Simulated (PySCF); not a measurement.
Polarisability of [WBr(CO)5]-

Compound: [WBr(CO)5]-, C5BrO5W (charge -1 and singlet state).
Geometry (PBE0-D3(BJ)/def2-SVP, Å), atoms numbered from 1 in this order:
```
atom  x, y, z in Å
W1     0.0100   -0.0057    0.1732
Br2    0.0088   -0.0311    2.9008
C3     0.0085    0.0023   -1.7992
O4     0.0077    0.0034   -2.9646
C5     2.0675    0.0015    0.2025
O6     3.2180    0.0046    0.1958
C7    -2.0471   -0.0141    0.2050
O8    -3.1975   -0.0185    0.2006
C9     0.0025    2.0506    0.2356
O10   -0.0010    3.2006    0.2596
C11    0.0176   -2.0631    0.2155
O12    0.0205   -3.2133    0.2259
```

Level: PBE0/def2-SVPD (PySCF), static field, nuclei fixed, core orbitals frozen in the response. The polarisability tensor in these axes (au):

```
x   164.45   0.02  -0.04
y     0.02 164.29  -0.08
z    -0.04  -0.08 165.53
```

Diagonalise the tensor; give its mean and Δα, where Δα² is half the sum of the squared differences of the eigenvalues.

Principal values 164.28, 164.45 and 165.53 au; mean 164.75 au = 24.41 Å³ = 27.16 × 10⁻⁴⁰ C²·m²/J; Δα = 1.17 au (1 % of the mean).

In TDDFT the mean static polarisability is Σ f/ω² over all singlet excitations (ω in hartree). How much of it do the 10 lowest give? Their energies (eV) and oscillator strengths: 2.86, 0.0062; 2.87, 0.0062; 3.10, 0.0000; 3.12, 0.0000; 3.26, 0.0005; 3.28, 0.0075; 3.44, 0.0000; 3.70, 0.0009; 3.70, 0.0008; 4.25, 0.0000.

They add up to 1.76 au, 1.1 % of the 164.75 au; the largest single term is 0.56 au, from the state at 2.86 eV. Terms in order: 0.56, 0.56, 0.00, 0.00, 0.03, 0.52, 0.00, 0.05, 0.04, 0.00 au. Higher excitations give the rest. The strengths listed sum to 0.022.

Geometry: PBE0-D3(BJ)/def2-SVP; no solvent, vibrations or thermal averaging. Atoms past krypton carry effective core potentials; spin–orbit coupling is left out. The geometry's basis has no diffuse functions. The calculation is non-relativistic apart from the core potentials, for bromine too.

The TDDFT PBE0/def2-SVPD run behind this (12 atoms in its input) took 2.7 min (wall time) on one thread of Arm Neoverse V1, with a peak memory of 1.5 GiB. The host was shared with other jobs.
